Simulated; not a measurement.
Reactions of `OCOB[SeH]`.

Gas-phase electronic energies from the program, PBE0-D4/def2-TZVP geometries. CCSD(T)/CBS is the MP2 limit (def2-TZVPP, def2-QZVPP) plus CCSD(T) − MP2 in def2-TZVPP, frozen cores. This one scheme is used for every species, atoms too. Functionals use def2-TZVPP. No spin–orbit coupling; open shells (•) take unrestricted orbitals. Spin–orbit coupling would lower the free atoms: a little for B, C, O; clearly for Se. Bonds to Se are less sure, by a few kJ/mol each and by 10 to 20 or more in all where they break to atoms, as the def2 sets lack core-valence functions. Scalar relativity is left out up to krypton. One conformer a species, not always the lowest.

```json
{"reaction": "`OCOB[SeH]` + `OC(S)S` → `OC(S)(S)[SeH]` + `BOCO`", "ωB97M-V (eV)": "1.22"}
{"reaction": "`OCOB[SeH]` + CH₄ → `CBOCO` + H₂Se", "ωB97M-V (eV)": "0.56"}
{"reaction": "`OCOB[SeH]` + NH₃ → `NB[SeH]` + `OCO`", "ωB97M-V (eV)": "-0.06"}
{"reaction": "`OCOB[SeH]` + `[CH3][AlH][OH]` → `[CH3][Al]([OH])[SeH]` + `BOCO`", "ωB97M-V (eV)": "-0.66"}
{"reaction": "`OCOB[SeH]` + `BCl` → `ClBB[SeH]` + `OCO`", "ωB97M-V (eV)": "1.26"}
{"reaction": "`OCOB[SeH]` + HCl → `ClB[SeH]` + `OCO`", "ωB97M-V (eV)": "0.30"}
{"reaction": "`OCOB[SeH]` → B• + C• + 5 H• + 2 O• + Se•", "ωB97M-V (eV)": "38.61"}
{"reaction": "`OCOB[SeH]` + H₂O → `OBOCO` + H₂Se", "ωB97M-V (eV)": "-0.81"}
{"reaction": "`OCOB[SeH]` → `C[Se]B(O)O`", "ωB97M-V (eV)": "-2.32"}
{"reaction": "`OCOB[SeH]` + BH₃ → `B[SeH]` + `BOCO`", "ωB97M-V (eV)": "-0.38"}
```

(1) Give the CCSD(T)/CBS values in the same order. (Estimate.)

Largest T1 diagnostic: 0.014, for B•.

Answers

(1) Computed: 1.21, 0.62, -0.02, -0.67, 1.21, 0.29, 38.59, -0.68, -2.35, -0.38 eV.

Wall-clock times of runs on species here (2 to 12 atoms): PBE0-D4/def2-TZVPP single point (21 runs), 0.2 to 20 s each; PBE0-D4/def2-TZVP vibrational analysis (17 runs), 0.8 s to 8.5 min each. They ran on 2 to 4 threads of various AMD EPYC, Arm Neoverse and Intel Xeon processors (where recorded). Some hosts were shared with other jobs. The program was a development build.
